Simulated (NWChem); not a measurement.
System meant: CH$_{3}$NOSi; SMILES C1=N[SiH2]O1

The following NWChem deck was run.

```
start job
memory heap 200 mb stack 900 mb global 1100 mb
geometry units angstroms noautoz
  C     -0.070141    -1.199482     0.000000
  N     -1.156337    -0.487178     0.000000
  Si     0.000896     0.880118     0.000000
  O      1.121553    -0.499160     0.000000
  H      0.013810    -2.307142     0.000000
  H      0.111122     1.713370     1.238695
  H      0.111122     1.713370    -1.238695
end
basis spherical
  * library def2-svp
end
dft
  xc xpbe96 cpbe96
  iterations 4
  mulliken
end
task dft energy
```

End of the output:

```
    Atom       Charge   Shell Charges
 -----------   ------   -------------------------------------------------------
    1 C    6     5.94   1.96  0.62  0.30  1.79  1.06  0.21
    2 N    7     7.30   1.97  0.84  0.56  2.17  1.71  0.05
    3 Si  14    13.38   2.00  1.93  0.68  0.34  5.81  1.22  0.94  0.48
    4 O    8     8.23   1.97  0.95  0.64  2.67  1.97  0.02
    5 H    1     0.98   0.64  0.28  0.07
    6 H    1     1.08   0.64  0.42  0.02
    7 H    1     1.08   0.64  0.42  0.02

 center of mass
 --------------
 x =  -0.00422096 y =  -0.03171697 z =   0.00000000

 moments of inertia (a.u.)
 ------------------
         215.921488014674           0.000000000000           0.000000000000
           0.000000000000         149.963594642665           0.000000000000
           0.000000000000           0.000000000000         343.796311329468

     Multipole analysis of the density
     ---------------------------------

     L   x y z        total         alpha         beta         nuclear
     -   - - -        -----         -----         ----         -------
     0   0 0 0     -0.000000    -19.000000    -19.000000     38.000000

     1   1 0 0      0.330210      0.165105      0.165105     -0.000000
     1   0 1 0      0.494445      0.247223      0.247223      0.000000
     1   0 0 1      0.000000      0.000000      0.000000      0.000000

     2   2 0 0    -26.803302    -48.141031    -48.141031     69.478760
     2   1 1 0     -0.753850     -0.469241     -0.469241      0.184632
     2   1 0 1      0.000000      0.000000      0.000000      0.000000
     2   0 2 0    -19.247185    -70.864981    -70.864981    122.482778
     2   0 1 1     -0.000000     -0.000000     -0.000000      0.000000
     2   0 0 2    -22.624176    -16.791405    -16.791405     10.958634

 ------------------------------------------------------------------------
 dft energy failed                                                                                  0
 ------------------------------------------------------------------------
 ------------------------------------------------------------------------
  current input line :
    20: task dft energy
 ------------------------------------------------------------------------
 ------------------------------------------------------------------------
 This type of error is most commonly associated with calculations not reaching convergence criteria
 ------------------------------------------------------------------------
 For more information see the NWChem manual at https://nwchemgit.github.io

0:dft energy failed:Received an Error in Communication
```

Find the fault in this run and fix the input.

Convergence was not reached. Cause: the SCF was allowed too few iterations. This input runs:
```
start job
memory heap 200 mb stack 900 mb global 1100 mb
geometry units angstroms noautoz
  C     -0.070141    -1.199482     0.000000
  N     -1.156337    -0.487178     0.000000
  Si     0.000896     0.880118     0.000000
  O      1.121553    -0.499160     0.000000
  H      0.013810    -2.307142     0.000000
  H      0.111122     1.713370     1.238695
  H      0.111122     1.713370    -1.238695
end
basis spherical
  * library def2-svp
end
dft
  xc xpbe96 cpbe96
  iterations 150
  mulliken
end
task dft energy
```
It converges to -458.81298 Ha (PBE/def2-SVP).
